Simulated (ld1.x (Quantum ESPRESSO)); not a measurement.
## Se PAW: all-electron and pseudo phase curves

- Element: selenium
- Generator: ld1.x (Quantum ESPRESSO) 7.5
- Type: PAW
- Functional: LDA (PZ)
- Relativity: scalar-relativistic
- Frozen core: [Ar]
- Valence charge: 16
- Reference configuration: 3d10 4s2 4p4
- Partial waves: 4s (bound): rcut 1.10, rcutus 1.55 bohr; 4s channel at -0.2 Ry: rcut 1.10, rcutus 1.55 bohr; 4p (bound): rcut 1.45, rcutus 1.65 bohr; 4p channel at 1 Ry: rcut 1.45, rcutus 1.65 bohr; 3d (bound): rcut 0.50, rcutus 0.55 bohr; 3d channel at -3.25 Ry: rcut 0.50, rcutus 0.55 bohr
- Local potential: all-electron potential smoothed inside 1.15 bohr (lloc = -2)
- Core correction: Bessel-smoothed model core, default radius (core density twice the valence density)
- Augmentation charge: PSQ, inside the norm-conserving radii

The phase is arctan(r·u′/u) with u = r·R(r), unwrapped; energies in Ry, scanned from -6 to 5 Ry. A pole is an energy at which the radial function vanishes at the test radius. The pseudo phase is shifted by a multiple of π to meet the all-electron one at the reference energy, and phase errors are pseudo minus all-electron; the curves can meet again beyond the range given. Levels narrower than the energy grid can be missing from the lists of poles.

```
channel  radius (bohr)  reference energy (Ry)  poles, all-electron  poles, pseudo  unbroken range about the reference energy with phases within 0.05 rad  phase error 1 Ry above the reference energy (rad)
      s           1.81                  -1.29                 2.10           2.10                                                        the whole range                                             +0.000
      p           1.81                  -0.49                 3.90           3.88                                                        the whole range                                             +0.000
      d           1.81                  -3.92                -3.83          -3.83                                                        the whole range                                             -0.000
```

Phases in the s channel:

| E (Ry) | all-electron | pseudo |
| --- | --- | --- |
| -6.00 | 1.275 | 1.275 |
| -5.74 | 1.263 | 1.263 |
| -5.48 | 1.250 | 1.250 |
| -5.22 | 1.235 | 1.235 |
| -4.96 | 1.218 | 1.218 |
| -4.70 | 1.199 | 1.198 |
| -4.44 | 1.176 | 1.176 |
| -4.18 | 1.149 | 1.149 |
| -3.92 | 1.116 | 1.116 |
| -3.66 | 1.077 | 1.077 |
| -3.40 | 1.027 | 1.027 |
| -3.14 | 0.964 | 0.963 |
| -2.88 | 0.880 | 0.879 |
| -2.62 | 0.765 | 0.765 |
| -2.36 | 0.606 | 0.606 |
| -2.10 | 0.381 | 0.381 |
| -1.84 | 0.079 | 0.079 |
| -1.58 | -0.269 | -0.269 |
| -1.32 | -0.593 | -0.593 |
| -1.06 | -0.844 | -0.843 |
| -0.80 | -1.023 | -1.023 |
| -0.54 | -1.151 | -1.151 |
| -0.28 | -1.244 | -1.244 |
| -0.02 | -1.315 | -1.315 |
| 0.24 | -1.370 | -1.370 |
| 0.50 | -1.414 | -1.414 |
| 0.76 | -1.450 | -1.450 |
| 1.02 | -1.480 | -1.481 |
| 1.28 | -1.507 | -1.507 |
| 1.54 | -1.529 | -1.530 |
| 1.80 | -1.550 | -1.550 |
| 2.06 | -1.568 | -1.568 |
| 2.32 | -1.585 | -1.585 |
| 2.58 | -1.600 | -1.601 |
| 2.84 | -1.615 | -1.616 |
| 3.10 | -1.629 | -1.630 |
| 3.36 | -1.642 | -1.644 |
| 3.62 | -1.655 | -1.658 |
| 3.88 | -1.668 | -1.671 |
| 4.14 | -1.681 | -1.685 |
| 4.40 | -1.694 | -1.699 |
| 4.66 | -1.708 | -1.714 |
| 4.92 | -1.722 | -1.730 |

Cost: the calculation behind this took 2.1 s of wall time on one thread (processor not recorded).
